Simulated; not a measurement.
Bk87+, configuration [Ne]. All-electron calculation, non-relativistic Kohn-Sham, LB94 model potential, spin-polarised, spherical densities, point nucleus; relativity is left out, which matters for an element this heavy. Program: a radial shooting solver on a logarithmic mesh with Libxc functionals.

Unscreened Slater integrals over Kohn-Sham orbitals (hartree). They are taken over the spin-up orbitals.

integral,value
"F0(2p,2p)",16.842
"F2(2p,2p)",8.1063
"F0(2p,2s)",15.123
"G1(2p,2s)",8.3352
"F0(2p,1s)",22.641
"G1(2p,1s)",4.5401
"F0(2s,2s)",14.074
"F0(2s,1s)",19.659
"G0(2s,1s)",1.9880
"F0(1s,1s)",60.274

Run time: the calculation behind this took 0.08 s of wall time on one thread (processor not recorded).
